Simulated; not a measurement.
**Energy profile**

The step: CH₅AlClN ([CH3][Al]([NH2])[Cl]) → AlNHCl ([NH][Al][Cl]) + CH₄; bonds formed: C2–H4; bonds broken: Al1–C2, N3–H4 (atoms numbered as in the saddle structure below).

```json
{"atom": "Al1", "x (Å)": "-0.8523", "y (Å)": "-0.0936", "z (Å)": "-0.7333"}
{"atom": "C2", "x (Å)": "0.7217", "y (Å)": "0.6385", "z (Å)": "0.5464"}
{"atom": "N3", "x (Å)": "-0.5284", "y (Å)": "-1.6608", "z (Å)": "-0.2334"}
{"atom": "H4", "x (Å)": "0.3806", "y (Å)": "-0.5865", "z (Å)": "0.4164"}
{"atom": "Cl5", "x (Å)": "-1.7414", "y (Å)": "1.5089", "z (Å)": "-1.7330"}
{"atom": "H6", "x (Å)": "0.0879", "y (Å)": "1.3294", "z (Å)": "1.1095"}
{"atom": "H7", "x (Å)": "1.2337", "y (Å)": "1.1717", "z (Å)": "-0.2602"}
{"atom": "H8", "x (Å)": "1.5061", "y (Å)": "0.3130", "z (Å)": "1.2345"}
{"atom": "H9", "x (Å)": "-0.8078", "y (Å)": "-2.6208", "z (Å)": "-0.3470"}
```

Electronic energies by CCSD(T) at an estimated basis limit (MP2 extrapolated from triple and quadruple zeta, plus CCSD(T) − MP2 in triple zeta), on PBE0-D4/def2-TZVP structures; CH$_{5}$AlClN, singlet; no counterpoise correction. Program: an electronic-structure code. Basis: def2-TZVPP and def2-QZVPP. Cores are frozen in the correlated methods. Extrapolation: Hartree–Fock as exp(−7.88 √X), correlation as X^−2.97.

Task: Give the profile in eV, counted from the start structure. (To be estimated.)

Result: The calculation gives:
| point | eV |
| --- | --- |
| start structure | 0.000 |
| saddle | 3.361 |
| end structure | 2.947 |
| separated: AlNHCl (linked as [NH][Al][Cl]; Al1, N3, Cl5, H9; singlet) + CH$_{4}$ (C2, H4, H6, H7, H8; singlet) | 3.015 |

The T1 diagnostic stays at or below 0.021. The restricted Hartree–Fock reference is unstable towards an unrestricted one at one or more of these structures.

For scale, one of the runs: CCSD(T)/def2-TZVPP, 216 basis functions, launched by `dft run in.yaml --threads 4 --pin off --events-out ev --progress --plain --max-ram 9574MiB`. The run took 45 s on 4 CPU threads of an Arm Neoverse V2 (shared host), with 3 GiB of host memory at its peak.
